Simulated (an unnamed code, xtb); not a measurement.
GFN2-xTB against PBE0-D3(BJ) for [SeO2F]+, multiplicity 1. Each level is taken at its own relaxed geometries (xtb for GFN2-xTB; the unnamed code for the rest; where no basis is named, def2-TZVP; DFT functionals carry a dispersion term only where D3 is named).

The structure compared is the lowest at PBE0-D3(BJ) among those that both levels reach and that pass the checks made (modes over 15 cm⁻¹, clear bonding, no singlet with degenerate open orbitals and, where defined, T1 under 0.022 for singlets or 0.03 for open shells and <S²> within 0.1 of the pure value). Its geometry at PBE0-D3(BJ):

```xyz
4

Se     0.0632     0.1094     0.0000
O      1.6085    -0.1195     0.0000
O     -0.9077     1.3332     0.0000
F     -0.7640    -1.3232     0.0000
```
Charge +1, spin multiplicity 1.

At PBE0-D3(BJ) another end (F[se+]1oo1; Cs) lies 8.3 kcal/mol lower; it is left out because the other level gives no like end that passes the checks.

| quantity | GFN2-xTB | PBE0-D3(BJ) | GFN2-xTB − PBE0-D3(BJ) |
|---|---|---|---|
| mean F–Se bond (Å) | 1.703 | 1.654 | +0.049 |
| mean O–Se bond (Å) | 1.492 | 1.562 | -0.071 |
| highest mode (cm⁻¹) | 1091 | 1150 | -58 |
| harmonic zero-point energy (kcal/mol) | 4.71 | 5.47 | -0.75 |

From some starts the two end differently, for example:
- pyramidal, angles summing to 284°: GFN2-xTB gives same bonds, trigonal planar (C2v minimum); PBE0-D3(BJ) gives F[se+]1oo1 (Cs minimum, -8.3 kcal/mol above the structure compared). PBE0-D3(BJ) reaches the first structure from another start.

The ab initio and DFT runs are restricted. Only some starts were tried; other isomers or loose complexes may lie lower. Modes are matched by rank, not by symmetry. 

PBE0-D3(BJ) is itself an approximate functional, so these are differences between two approximations. Differences are taken before rounding.
Bonds are judged by distance (1.2 times the sum of covalent radii, 1.32 for bridging hydrogen, 1.5 where pieces are held stiffly; atoms across a flat four-ring of two O, N, S or halogen bridges, and doubly bridged s-block atoms, are not joined).
